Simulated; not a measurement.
Consider the redistribution: `[F][AlH][CH2]S` + `[SiH3]NP` → `[F][AlH][PH2]` + `[SiH3]NCS`.

Calculated with an electronic-structure code (gas phase, PBE0-D4/def2-TZVP geometries, no zero-point term in ΔE). CCSD(T)/CBS is the MP2 limit (def2-TZVPP, def2-QZVPP) plus CCSD(T) − MP2 in def2-TZVPP, frozen cores. DFT in def2-TZVPP. One conformer a species, not always the lowest.

| level | ΔE (kcal/mol) |
| --- | --- |
| PBE0-D4 | -1.4 |
| MP2/def2-TZVPP | 1.1 |
| CCSD(T)/def2-TZVPP | 0.0 |
| HF/def2-QZVPP | 3.2 |

Question: What does CCSD(T)/CBS give? (Estimate.)

Answer: the program gave: +0.5 kcal/mol. The listed levels differ from it by -1.9, 0.6, -0.5, 2.7 kcal/mol.

Largest T1 diagnostic among the species: 0.014.

In def2-TZVPP, CCSD(T) changes the Hartree–Fock value by −2.8 kcal/mol (the triples alone add −0.6 kcal/mol) and MP2 changes it by −1.7 kcal/mol. From PBE to PBE0 (25 % exact exchange), in def2-TZVPP and without D4, ΔE moves by +1.1 kcal/mol.

CCSD(T)/CBS has its own doubt, a few kJ/mol and more with outer-core shells, so smaller differences from it don't rank the levels.

Wall-clock times of runs on species here (6 to 11 atoms): PBE0-D4/def2-TZVPP single point (4 runs), 1.4 to 3.7 s each on 2 to 4 threads; PBE0-D4/def2-TZVP vibrational analysis (3 runs), 34 s to 2 min each on 2 threads. They ran on various Arm Neoverse and Intel Xeon processors. The hosts were shared, and the program was a development build.
